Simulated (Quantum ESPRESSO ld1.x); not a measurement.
All-electron atom: Pa in [Rn] 5f2 6d1 7s2. All-electron calculation, non-relativistic Kohn-Sham, revPBE, spin-unpolarised, spherical densities, point nucleus; relativity is left out, which matters for an element this heavy. Program: ld1.x of Quantum ESPRESSO 7.5.

Normalised radial functions P(r) = r R(r), r in bohr:

```
   r/bohr * 6s (the largest magnitude, 0.926, reaches the edge; | marks zero)
 0.001718                             |*
 0.002016                             | *
 0.002384                             | *
 0.002798                             | *
 0.003283                             | *
 0.003884                             | *
 0.004558                             |  *
 0.005349                             |  *
 0.006327                             |  *
 0.007425                             |  *
 0.008714                             |  *
  0.01023                             |  *
   0.0121                             |  *
   0.0142                             | *
  0.01666                             | *
  0.01971                             *
  0.02312                            *|
  0.02714                           * |
   0.0321                          *  |
  0.03767                         *   |
  0.04421                        *    |
  0.05188                        *    |
  0.06137                         *   |
  0.07202                            *|
  0.08451                             | *
  0.09997                             |    *
   0.1173                             |      *
   0.1377                             |      *
   0.1629                             |    *
   0.1911                             *
   0.2243                        *    |
   0.2632                    *        |
   0.3113                   *         |
   0.3654                       *     |
   0.4288                             | *
   0.5072                             |         *
   0.5952                             |             *
   0.6985                             |            *
   0.8262                             |     *
   0.9696                        *    |
    1.138             *               |
    1.335     *                       |
     1.58  *                          |
    1.854    *                        |
    2.175          *                  |
    2.573                *            |
     3.02                      *      |
    3.544                          *  |
    4.192                            *|
    4.919                             *
    5.773                             *
    6.774                             *
    8.014                             *
    9.404                             *
    11.04                             *
    13.05                             *
    15.32                             *
```

6s: eigenvalue -34.881 eV, 5 radial nodes at r = 0.0211, 0.0780, 0.192, 0.416, 0.902 bohr, <r> = 1.72 bohr, 90 % of the charge inside 2.44 bohr.

The run behind this took 1.5 s of wall time on one thread (processor not recorded).
